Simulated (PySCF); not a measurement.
An unknown is described by computed data only.

Formula: C4H10OSi2.

| Quantity | Value |
| --- | --- |
| UV, first state | lowest singlet excitation: 6.53 eV (190 nm, f = 0.001) [TDDFT wB97X-D/def2-SVPD] |
| 13C NMR | chemical shifts (computed TMS as zero) by class: 87.0 (1 C), 73.7 (1 C), 56.4 (1 C), -0.9 (1 C) ppm [GIAO PBE0/pcSseg-1] |
| Rotational structure | rotational constants A, B, C: 2.512, 0.954, 0.834 GHz [GFN2-xTB] |
| NMR, other nuclei | isotropic shieldings of nuclei other than C and H, by class: 353 (1 O), 374 (1 Si), 422 (1 Si) ppm [GIAO PBE0/pcSseg-1] |
| Polarisability | 104.2 au [wB97X-D/def2-SVPD] |
| UV, strongest line | among the 8 lowest singlet transitions: S2 at 6.69 eV (185 nm, f = 0.050) [TDDFT wB97X-D/def2-SVPD] |
| 1H NMR | chemical shifts (computed TMS as zero) by class: 5.31 (2 H), 3.88 (2 H), 3.73 (3 H), 1.98 (2 H), 1.33 (1 H) ppm [GIAO PBE0/pcSseg-1] |
| Triplet | lowest triplet excitation (Tamm–Dancoff): 5.56 eV [TDA wB97X-D/def2-SVPD] |
| Dipole | 1.19 D [wB97X-D/def2-SVPD] |

The electronic properties come from PySCF, for the isolated species, density fitting. Levels stand in brackets. The structure is a single GFN2-xTB conformer in the gas phase; no vibrational or solvent corrections. NMR values are class means; diastereotopic atoms form classes of their own.

Task: What is the compound? Reason from the data.

Result: Numbering: `[CH:1]#[C:2][CH2:3][SiH2:4][SiH2:5][O:6][CH3:7]`. Its formula, C4H10OSi2, gives 2 degrees of unsaturation: 0 rings and 2 π bonds in the structure found. 4 carbons fall into 4 classes; from least to most shielded: alkyne carbon [C2] (87.0 ppm), terminal alkyne carbon [C1] (73.7 ppm), methoxy carbon [C7] (56.4 ppm), sp3 carbon bound to silicon [C3] (-0.9 ppm). Hydrogen classes from least to most shielded: 2 H on an oxygen-bound silicon, Si5 (5.31 ppm), 2 H on an SiH2 silicon, Si4 (3.88 ppm), 3 H on a methoxy carbon, C7 (3.73 ppm), 2 H on an sp3 carbon bound to silicon, C3 (1.98 ppm), 1 H on a terminal alkyne carbon, C1 (1.33 ppm). The other shieldings belong to: 353 ppm, silyl ether oxygen [O6]; 374 ppm, oxygen-bound silicon [Si5]; 422 ppm, SiH2 silicon [Si4]. The optimised geometry has point group C1 and is an asymmetric top. Structure: `C#CC[SiH2][SiH2]OC`. Computed isomers that give other values at the same levels: `C=C[C@@H]1C[Si@@H](O)[SiH2]1` (13C chemical shifts (computed TMS as zero) by class: 153.9 (1 C), 113.1 (1 C), 33.0 (1 C), 28.7 (1 C) ppm); `OCCC1=C[SiH2][SiH2]1` (13C chemical shifts (computed TMS as zero) by class: 184.9 (1 C), 160.8 (1 C), 61.6 (1 C), 48.3 (1 C) ppm); `C=CO/C([SiH3])=C\[SiH3]` (13C chemical shifts (computed TMS as zero) by class: 174.2 (1 C), 155.8 (1 C), 122.0 (1 C), 97.4 (1 C) ppm). The assignments are read from this structure; whether some other isomer fits the data as well wasn't checked.

The values belong to the conformer `[CH:1]#[C:2][CH2:3][SiH2:4][SiH2:5][O:6][CH3:7]`: C2–C3–Si4–Si5 -57°, C3–Si4–Si5–O6 -64°, Si4–Si5–O6–C7 -179°.

Wall-clock times with 17 atoms in the input: PBE0/pcSseg-1 NMR shielding (4 runs), 27 s to 1.8 min each; TDDFT wB97X-D/def2-SVPD, 83 s. They ran on one thread of various Arm Neoverse and Intel Xeon processors (where recorded). This isn't a like-for-like benchmark. Some hosts were shared, so the times are rough.
